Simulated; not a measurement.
`C[S][Zn][CH3]` + HCl → `C[S][Zn][Cl]` + CH₄  (ligand exchange at a Zn–C bond)

Calculated with an electronic-structure code (gas phase, PBE0-D4/def2-TZVP geometries, no zero-point term in ΔE). CBS: MP2 limit from def2 TZ/QZ plus the TZ coupled-cluster correction, frozen cores. This one scheme is used for every species. Scalar relativity is left out up to krypton. Each species was taken in one conformer, which may not be the lowest.

| level | ΔE (eV) |
| --- | --- |
| MP2/def2-SVP | -1.56 |
| CCSD(T)/def2-SVP | -1.56 |
| SCS-MP2/def2-TZVPP | -1.55 |
| CCSD(T)/def2-TZVPP | -1.52 |

Task: What does CCSD(T)/CBS give? (Estimate.)

Result: Computed: -1.61 eV. The listed levels differ from it by 0.05, 0.05, 0.06, 0.09 eV.

Largest T1 diagnostic among the species: 0.013.

Leaving LDA and LC-ωPBE aside and taking each functional with its dispersion term where it has one, the values, not all of them listed here, spread over 0.24 eV, from BHLYP-D4 to PBE-D4. LDA lies +0.08 eV from PBE without D4. At CCSD(T), def2-SVP lies +0.05 eV from the extrapolated value and def2-TZVPP +0.09 eV. From r2SCAN to r2SCAN0 (25 % exact exchange), in def2-TZVPP and without D4, ΔE moves by −0.05 eV.

CCSD(T)/CBS has its own doubt, a few kJ/mol, so smaller differences from it don't rank the levels.

Wall-clock times of runs on species here (2 to 10 atoms): CCSD(T)/def2-SVP single point (2 runs), 0.1 to 0.2 s each on 2 threads; PBE0-D4/def2-TZVP vibrational analysis (4 runs), 1.5 s to 2.2 min each on 2 to 4 threads. They ran on Arm Neoverse V2 or Intel Xeon 6975P-C (where recorded). Some hosts were shared, so the times are rough. The program was a development build.
